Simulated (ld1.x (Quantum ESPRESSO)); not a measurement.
# PBEsol RRKJ dataset for cobalt (Co), scalar-relativistic all-electron reference.

ld1.x (Quantum ESPRESSO) 7.5 was run on this input:

```
&input
   title='Co', zed=27., rel=1, dft='PBESOL', iswitch=3,
   config='[Ar] 3d7 4s1.5 4p0.5',
   nld=3, rlderiv=1.75, eminld=-10.0, emaxld=5.0, deld=0.04
 /
 &inputp
   pseudotype=2, tm=.false., rho0=0.01, lloc=0,
   nlcc=.true.,
   file_pseudopw='Co.UPF', file_wfcaegen='ae.wfc', file_wfcncgen='nc.wfc', file_beta='beta', file_chi='chi'
 /
3
3P  2  1   6.00   0.00  0.80  0.80  0.0
3D  3  2   7.00   0.00  1.60  1.60  0.0
3S  1  0   2.00   0.00  0.70  0.70  0.0
 &test
   configts(1)='3s2 3p6 3d7 4s1.5 4p0.5'
 /
```

Command:

```bash
ld1.x < Co.in > Co.out
```

Output (shortened: banner, matrices, multipoles, cross overlaps and the repeated all-electron block are left out):

```
Program LD1 v.7.5
     --------------------------- All-electron run ----------------------------

     Co
     scalar relativistic calculation

     atomic number is 27.00
     dft =PBESOL   lsd =0 sic =0 latt =0  beta=0.20 tr2=1.0E-14
     Exchange-correlation= PBESOL
                           (   1   4  10   8   0   0   0)
     mesh =1193 r(mesh) =  99.89935 a.u. xmin = -7.00 dx = 0.01250
     1 Ry =  13.60569312 eV, c = 137.03599908

     n l     nl                  e(Ry)          e(Ha)          e(eV)
     1 0     1S 1( 2.00)      -557.5992      -278.7996     -7586.5239
     2 0     2S 1( 2.00)       -66.0748       -33.0374      -898.9931
     2 1     2P 1( 6.00)       -56.6216       -28.3108      -770.3755
     3 0     3S 1( 2.00)        -7.5781        -3.7891      -103.1058
     3 1     3P 1( 6.00)        -4.8863        -2.4431       -66.4815
     3 2     3D 1( 7.00)        -0.6741        -0.3371        -9.1720
     4 0     4S 1( 1.50)        -0.4485        -0.2242        -6.1017
     4 1     4P 1( 0.50)        -0.1261        -0.0630        -1.7150

     final scf error:  5.8E-15 reached in  29 iterations

     Etot =   -2783.646970 Ry,   -1391.823485 Ha,  -37873.446435 eV

     Ekin =    2819.271096 Ry,    1409.635548 Ha,   38358.137366 eV
     Encl =   -6669.485464 Ry,   -3334.742732 Ha,  -90742.972505 eV
     Eh   =    1182.591601 Ry,     591.295800 Ha,   16089.978411 eV
     Exc  =    -116.024203 Ry,     -58.012102 Ha,   -1578.589707 eV

     normalization and overlap integrals

     s(1S/1S) =  1.000000  <r> =   0.0562  <r2> =    0.0043  r(max) =   0.0366
     s(2S/2S) =  1.000000  <r> =   0.2557  <r2> =    0.0772  r(max) =   0.2131
     s(2P/2P) =  1.000000  <r> =   0.2251  <r2> =    0.0622  r(max) =   0.1723
     s(3S/3S) =  1.000000  <r> =   0.7744  <r2> =    0.6928  r(max) =   0.6648
     s(3P/3P) =  1.000000  <r> =   0.8166  <r2> =    0.7877  r(max) =   0.6816
     s(3D/3D) =  1.000000  <r> =   1.0649  <r2> =    1.5311  r(max) =   0.6648
     s(4S/4S) =  1.000000  <r> =   2.8404  <r2> =    9.3988  r(max) =   2.2914
     s(4P/4P) =  1.000000  <r> =   4.2039  <r2> =   21.3797  r(max) =   3.1320

     ------------------------ End of All-electron run ------------------------

     --------------------- Generating NC pseudopotential ---------------------

      Generating local pot.: lloc=0, matching radius rcloc =   0.7000

      Computing core charge for nlcc:

       r > 0.37 : true rho core
       r < 0.37 : rho core = a sin(br)/r    a=  55.25  b=   7.10

      Integrated core pseudo-charge :   5.90

      Wfc   3P  rcut= 0.802  Estimated cut-off energy=      273.76 Ry
      This function has    0 nodes for 0 < r <    0.802

      Wfc   3D  rcut= 1.615  Estimated cut-off energy=       90.23 Ry
      This function has    0 nodes for 0 < r <    1.615

     ------------------- End of pseudopotential generation -------------------

     Computing logarithmic derivative in   1.75143
     Computing logarithmic derivative in   1.75143
     Computing the partial wave expansion
       no projector for channel:   0
     R is outside the sphere for l=    1 j= 0.00
     R is outside the sphere for l=    2 j= 0.00

     ---------------------- Testing the pseudopotential ----------------------

     Co
     scalar relativistic calculation

     atomic number is 27.00   valence charge is 17.00
     dft =PBESOL   lsd =0 sic =0 latt =0  beta=0.20 tr2=1.0E-14
     mesh =1193 r(mesh) =  99.89935 xmin = -7.00 dx = 0.01250

     n l     nl             e AE (Ry)        e PS (Ry)    De AE-PS (Ry)
     1 0     3S   1( 2.00)       -7.57814       -7.57843        0.00029
     2 1     3P   1( 6.00)       -4.88630       -4.88640        0.00010
     3 2     3D   1( 7.00)       -0.67413       -0.67413        0.00000
     2 0     4S   1( 1.50)       -0.44846       -0.45176        0.00329
     3 1     4P   1( 0.50)       -0.12605       -0.12624        0.00018

     eps = 2.6E-15  iter = 18

     Etot =   -2783.646970 Ry,   -1391.823485 Ha,  -37873.446435 eV
     Etotps =  -295.746604 Ry,    -147.873302 Ha,   -4023.837537 eV

     Ekin =     134.482285 Ry,      67.241143 Ha,    1829.724707 eV
     Encl =    -591.766527 Ry,    -295.883263 Ha,   -8051.393762 eV
     Ehrt =     238.963838 Ry,     119.481919 Ha,    3251.268652 eV
     Ecxc =     -44.967525 Ry,     -22.483762 Ha,    -611.814342 eV
     (Ecc =     -14.877811 Ry,      -7.438905 Ha,    -202.422928 eV)
     Epseu=     -32.458676 Ry,     -16.229338 Ha,    -441.622791 eV

     ---------------------- End of pseudopotential test ----------------------
```

ld1.x takes every shell without a wave as core, so the model core holds the 4p, 4s electrons as well and exchange and correlation see them twice. This cancels in the reference configuration, but the file is broken for other ones, and its errors say nothing about a proper core correction.

Generation and configuration tests took about 1.8 s on one core of a shared server CPU.
